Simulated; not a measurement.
Reactions of C$_{2}$H$_{5}$NOSi (`O[SiH2]C1=NC1`).

Calculated with an electronic-structure code (gas phase, PBE0-D4/def2-TZVP geometries, no zero-point term in ΔE). CCSD(T)/CBS is the MP2 limit (def2-TZVPP, def2-QZVPP) plus CCSD(T) − MP2 in def2-TZVPP, frozen cores. This one scheme is used for every species. Functionals use def2-TZVPP. def2 core potentials past Kr. For Ga, I outer-core shells are correlated without core-valence functions, which leaves a few kJ/mol of doubt a bond. Scalar relativity is left out up to krypton. Each species was taken in one conformer, which may not be the lowest.

| reaction | HF/CBS(def2) (kJ/mol) | CCSD/CBS(def2) (kJ/mol) | PBE-D4 (kJ/mol) |
| --- | --- | --- | --- |
| `O[SiH2]C1=NC1` + `C=C[SiH](O)O` → `C=C[SiH](O)O[SiH2]O` + `C1=NC1` | -120 | -109 | -93 |
| `O[SiH2]C1=NC1` + `[SiH3]I` → `I[SiH2]C1=NC1` + `O[SiH3]` | 13 | 8 | 8 |
| `O[SiH2]C1=NC1` + `F[SiH3]` → `O[SiH2][SiH2]F` + `C1=NC1` | 47 | 40 | 28 |
| `O[SiH2]C1=NC1` + `[AlH2][SiH3]` → `O[SiH2][AlH][SiH3]` + `C1=NC1` | 42 | 31 | 16 |
| `O[SiH2]C1=NC1` + `CO[SiH2]N` → `CO[SiH2]N[SiH2]O` + `C1=NC1` | -49 | -51 | -43 |
| `O[SiH2]C1=NC1` + `[NH2][GaH][OH]` → `[NH2][GaH][O][SiH2]O` + `C1=NC1` | -126 | -114 | -100 |
| `O[SiH2]C1=NC1` + CH₃OH → `COC1=NC1` + `O[SiH3]` | 32 | 47 | 31 |

(1) Give the CCSD(T)/CBS values in the same order. (An estimate is asked.)

Largest T1 diagnostic: 0.014, for `[NH2][GaH][OH]`.

Answers

(1) The calculation gave: -107, 7, 41, 30, -52, -113, 46 kJ/mol.

Wall times of runs on species here (5 to 15 atoms): PBE-D4/def2-TZVPP single point (17 runs), 0.65 to 3.9 s each on 2 to 4 threads, plus one NVIDIA H100 GPU for 2 of the runs; PBE0-D4/def2-TZVP vibrational analysis (9 runs), 7.5 s to 3 min each on 2 to 4 threads. They ran on various AMD EPYC and Arm Neoverse processors (where recorded). Some hosts and some GPUs were shared, so the times are rough. The program was a development build.
